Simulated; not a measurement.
Ionisation of neutral bohrium, [Rn] 5f14 6d5 7s2, to [Rn] 5f14 6d4 7s2 as the strength of local exchange is varied. All-electron calculation, Dirac Kohn-Sham, Slater X-alpha exchange (alpha = 2/3 is LDA exchange), no correlation, spin-unpolarised, spherical densities, finite nucleus; open shells are shared between the two j in proportion to 2j + 1; Fermi nuclear charge, rms radius 5.97 fm (estimated from 0.836 A^(1/3) + 0.57 fm). Program: a radial shooting solver on a logarithmic mesh with Libxc functionals.

alpha  E(Bh) (hartree)  exchange (hartree)  IE (eV)  -e of the level emptied (eV)  <r> of it (bohr)
0.609      -41708.3030           -555.2779    7.070                 2.484 (6d5/2)             2.396
0.626      -41723.8064           -571.0024    7.247                 2.622 (6d5/2)             2.380
0.667      -41761.2220           -608.9761    7.682                 2.966 (6d5/2)             2.344
0.804      -41886.5015           -736.3753    9.219                 4.214 (6d5/2)             2.237
0.895      -41969.9345           -821.4329   10.310                 5.122 (6d5/2)             2.176

NIST Atomic Spectra Database: 7.7 +/- 0.5 eV (semi-empirical). The Delta-SCF value meets it near alpha = 0.67. Spin polarisation and multiplet splitting are left out, so open shells lie too high by an amount that depends on their filling. Sharing an open shell by 2j + 1 raises it above the true ground level by a part of the spin-orbit splitting, which enters the differences from NIST.

Beside tabulated values, note that spin-unpolarised runs miss the spin-polarisation part of the exchange energy of open shells.

Cost: 10 timed runs behind this took 0.26 to 0.38 s of wall time each (median 0.28 s), on one thread (processor not recorded).
